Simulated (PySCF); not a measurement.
Compound: Cu(py)(SiH3), C₅H₈CuNSi (singlet state).
Cartesian coordinates in Å at the PBE0-D3(BJ)/def2-SVP level; atoms count from 1:
```
atom  x, y, z in Å
Cu1    0.0221    0.0044   -1.7591
N2     0.0122   -0.0126    0.2136
C3    -1.0982    0.3164    0.8867
C4    -1.1571    0.3177    2.2752
C5    -0.0178   -0.0363    2.9939
C6     1.1365   -0.3782    2.2940
C7     1.1076   -0.3533    0.9046
H8    -1.9686    0.5885    0.2838
H9    -2.0843    0.5939    2.7791
H10   -0.0297   -0.0455    4.0863
H11    2.0535   -0.6626    2.8130
H12    1.9912   -0.6147    0.3164
Si13   0.0050    0.0492   -4.0264
H14    1.3085    0.4603   -4.6692
H15   -0.9980    1.0043   -4.6298
H16   -0.3172   -1.2656   -4.6957
```

Computed with delta-SCF UKS SCAN, pcX-2 on the ionised atom (unc-x2c-TZVPall on a metal), pcseg-1 elsewhere, spin-free X2C in PySCF 2.14.0. Each binding energy is the total energy of the core-ionised species, with the hole localised on one atom, minus that of the ground state; both are solved self-consistently, so orbital relaxation is included.

Some binding energies are withheld.

```
atom(s)   bonded to     level  binding energy (eV)
  C3/C7  N, C and H      C 1s               291.96
   Si13  3 H and Cu     Si 1s                    ?
   Si13  3 H and Cu  Si 2p3/2               104.53
    Cu1    N and Si  Cu 2p3/2                    ?
```

Task: Fill in Si 1s for Si13.

Result: 1844.30 eV (silicon bonded to Cu and 3 H).

Task: Fill in Cu 2p3/2 for Cu1.

Result: 937.28 eV (copper bonded to N and Si), with 2p1/2 at 957.94 eV.

Task: What is the longest wavelength that can ionise C 1s of C3/C7 vertically?

Result: λ = hc/E = 12398.42 eV Å / 291.96 eV = 42.466 Å.

Topologically equivalent atoms share the value of their first member; where this conformer doesn't relate them by symmetry, their own values could differ. The list is incomplete; no value stands for C 1s of C4, C5, C6 (hole states with ⟨S²⟩ of 1 or more are left out). The unrestricted hole states depart most from a pure doublet (⟨S²⟩ = 0.75; over 0.85 named) for C 1s of C3/C7 (0.94), which makes this value less certain. The 2p values aren't plain energy differences: one relaxed spin-free 2p hole is combined with a matrix within the shell (ground-state 2p orbital-energy differences and spin–orbit coupling). 2p3/2, the mean of its two sublevels, lies a third of the splitting below the shell's mean and 2p1/2 two thirds above it; the statistical areas are 2:1. 2p1/2 minus 2p3/2 (ligand field included): Si 0.62 eV, Cu 20.66 eV. Satellites of the metal's 2p lines aren't described. No level of nitrogen is listed. Geometry: PBE0-D3(BJ)/def2-SVP; no solvent, vibrations or thermal averaging. Metal 2p energies of this one-determinant scheme are less reliable than its 1s energies.

The run took 3.9 min of wall time on an Arm Neoverse V1 with one thread, shared host, and the process peaked at 0.91 GiB of memory.
